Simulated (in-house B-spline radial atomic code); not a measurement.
## Ionising Sg with different functionals

Computed with a B-spline radial code for spherical atoms: scalar-relativistic (spin-free X2C) Hamiltonian, Fermi nucleus of rms radius 5.96664 fm, spin-polarised at highest spin, spherical fractional occupations for the functionals, the average over the highest-spin determinants for Hartree-Fock. The ionisation energy is the difference of two self-consistent energies, [Rn] 5f14 6d4 7s2 → [Rn] 5f14 6d3 7s2, without Breit or QED terms; ε is the level of the shell that loses the electron (its least bound occupied spin orbital). There is no spin-orbit coupling in this Hamiltonian.

Hybrids are left out here: with spherical fractional occupations of an open shell their exact exchange keeps a self-interaction that integer-occupation calculations don't have.

```
           method          rung  ΔSCF (eV)  -ε(6d) (eV)
     Hartree-Fock  Hartree-Fock       7.40         8.59
         LDA VWN5           LDA       8.48         4.51
         LDA PW92           LDA          ?            ?
LDA exchange-only           LDA       7.54         3.69
              PBE           GGA       8.32         4.37
           PBEsol           GGA       8.36         4.40
             BLYP           GGA       8.04         4.08
             RPBE           GGA       8.29         4.35
             PW91           GGA       8.37         4.42
             BP86           GGA       8.43         4.47
             AM05           GGA          ?            ?
             OLYP           GGA       8.24         4.25
             TPSS      meta-GGA       8.33         4.38
             SCAN      meta-GGA       8.58         4.58
           r2SCAN      meta-GGA       8.62         4.66
            M06-L      meta-GGA       8.12         4.15
          revTPSS      meta-GGA       8.36         4.41
```

(1) What does LDA PW92 give?

(2) What does AM05 give?

(3) How do they compare with the NIST value?

## Answers

(1) ΔSCF 8.47 eV, and -ε(6d) = 4.50 eV.

(2) ΔSCF 8.35 eV, and -ε(6d) = 4.39 eV.

(3) NIST lists 7.8 eV ± 0.5 (semi-empirical, ground level to ground level). Errors run from -0.40 to +0.82 eV; all lie within about twice that uncertainty, so the table can't rank the methods. Hartree-Fock also lacks correlation.

Run times: 17 timed runs behind this took 0.38 to 0.78 s of wall time each (median 0.43 s), on one thread (processor not recorded).
